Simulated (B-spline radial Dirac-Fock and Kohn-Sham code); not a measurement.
# What relativity does to the binding energies of Cf⁸⁺

System: the Cf⁸⁺ ion in the configuration [Rn] 5f4.

Both columns are ΔSCF binding energies of the configuration average from a radial B-spline solver: non-relativistic Hartree-Fock with a point nucleus, and Dirac-Fock with a finite nucleus and the Coulomb interaction alone, averaged over the two j levels with weights 2j+1.

| shell | Hartree-Fock (eV) | Dirac-Fock (eV) | shift (eV) | shift (%) |
| --- | --- | --- | --- | --- |
| 1s | 115329.8 | 135999.7 | +20669.84 | +17.92 |
| 2s | 20525.5 | 26297.6 | +5772.12 | +28.12 |
| 2p | 19878.3 | 21877.8 | +1999.48 | +10.06 |
| 3s | 5446.9 | 6945.2 | +1498.24 | +27.51 |
| 3p | 5127.0 | 5702.5 | +575.45 | +11.22 |
| 3d | 4535.5 | 4500.2 | -35.28 | -0.78 |
| 4s | 1558.6 | 1975.1 | +416.48 | +26.72 |
| 4p | 1406.4 | 1558.8 | +152.38 | +10.83 |
| 4d | 1123.6 | 1107.6 | -16.00 | -1.42 |
| 4f | 728.3 | 674.9 | -53.38 | -7.33 |
| 5s | 460.1 | 566.6 | +106.49 | +23.15 |
| 5p | 395.5 | 428.6 | +33.13 | +8.38 |
| 5d | 278.8 | 269.4 | -9.35 | -3.35 |
| 5f | 145.4 | 132.1 | -13.34 | -9.17 |
| 6s | 156.1 | 181.6 | +25.54 | +16.36 |
| 6p | 131.2 | 137.9 | +6.69 | +5.10 |

Relativity binds 1s, 2s, 2p, 3s, 3p, 4s, 4p, 5s, 5p, 6s, 6p more strongly, among those listed most of all 2s in relative terms, and 3d, 4d, 4f, 5d, 5f more weakly, because the contracted s and p shells screen the nucleus better.

Values without a named source are computed, but for edge energies of neutral atoms, which are taken from tables.
